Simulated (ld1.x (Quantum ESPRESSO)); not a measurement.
# Transferability test, PAW potential for iron (Fe)

- Element: Fe (Z = 26)
- Generator: ld1.x (Quantum ESPRESSO) 7.5
- Type: PAW
- Functional: LDA (PZ)
- Relativity: scalar-relativistic
- Frozen core: [Ne]
- Valence charge: 16
- Reference configuration: 3s2 3p6 3d6 4s2 4p0
- Partial waves: 3s (bound): rcut 1.10, rcutus 1.55 bohr; 4s (bound): rcut 1.10, rcutus 1.55 bohr; 3p (bound): rcut 1.20, rcutus 1.40 bohr; 4p (bound, empty): rcut 1.20, rcutus 1.40 bohr; 3d (bound): rcut 1.80, rcutus 2.05 bohr; 3d channel at -0.43 Ry: rcut 1.80, rcutus 2.05 bohr
- Local potential: all-electron potential smoothed inside 1.50 bohr (lloc = -1)
- Core correction: a·sin(br)/r model core, default radius (ld1.x builds one for every PAW set, though the input has nlcc=.false.)
- Augmentation charge: BESSEL, radius 0.85 bohr

Energies are relative to the spin-unpolarised reference configuration 3s2 3p6 3d6 4s2 4p0; without spin polarisation the order of configurations can differ from experiment. Spin-polarised rows fill each open shell by Hund’s rule, majority spin first.

Its overlap operator is not positive definite in a basis up to 400 Ry (lowest eigenvalue s -0.50), so the file is unfit for use: the generalised eigenproblem breaks down once the basis is large enough, and its test numbers describe a broken file.

```tsv
valence configuration	charge	ΔE all-electron (eV)	error AE − PS (meV)
3s2 3p6 3d6 4s1 4p0	+1	8.981	-1.8
3s2 3p6 3d6 4s0 4p0	+2	25.473	-7.9
3s2 3p6 3d5 4s0 4p0	+3	60.002	-20
3s2 3p6 3d6.5 4s1.5 4p0	0	-0.749	+2.3
3s2 3p6 3d6 4s1 4p1	0	4.178	-0.6
3s2 3p6 3d5 4s2 4p1	0	8.862	+35
3s2 3p6 3d5 4s2 4p0	+1	14.476	+52
3s2 3p6 3d6 4s2 4p0 (spin-polarised)	0	-3.389	-3.4
3s2 3p6 3d6 4s1 4p0 (spin-polarised)	+1	4.814	-7.9
```

Levels in the configuration 3s2 3p6 3d5 4s2 4p0:

```csv
level,all-electron (eV),pseudo (eV)
3s,-108.602,-108.443
3p,-74.827,-74.695
3d,-21.817,-21.694
4s,-14.304,-14.316
```

The ghost test of this file was not conclusive.

Run time: the run behind this took 3.1 s on one thread (processor not recorded).
